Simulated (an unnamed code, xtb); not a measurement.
Final energies of [TaBr4]+ (drawn as [Br][Ta+]([Br])([Br])[Br]), multiplicity 1 in kcal/mol relative to the start "every atom displaced at random, sigma 0.10 A", each level at its own relaxed geometry (xtb for GFN2-xTB, else the unnamed code in def2-TZVP with def2 ECPs; the unnamed code runs restricted). A star marks a level that ends at another structure (bonds, symmetry or shape) than PBE0. An optimiser finds the nearest stationary point, so a lower structure may exist.

The structure taken as zero, at PBE0/def2-TZVP with def2 ECPs:

```xyz
5

Ta     0.0000     0.0006    -0.0001
Br     1.9226    -0.6405    -1.2069
Br     0.5690     0.3383     2.2640
Br    -0.8644     2.0015    -0.9020
Br    -1.6273    -1.6999    -0.1551
```
Charge +1, spin multiplicity 1.

| start | ends at PBE0 as | GFN2-xTB | PBE | PBE0 |
|---|---|---|---|---|
| every atom displaced at random, sigma 0.10 A | same bonds (Td) | 0.0 | 0.0 | 0.0 |
| positions of Ta1 and Br3 exchanged | same bonds (Td); against the zero: nearly the same geometry | 72.3* | 0.0 | 0.1 |

* positions of Ta1 and Br3 exchanged, GFN2-xTB: lost Ta–Br; formed Br–Br (bonds: 1 Br–Br, 3 Br–Ta) (Cs).

Spin–orbit coupling is left out, which matters for heavy atoms.
positions of Ta1 and Br3 exchanged at PBE0: The atoms move far (RMSD 1.93 Å from start to end) as Ta returns to the centre and the tetrahedron forms again.
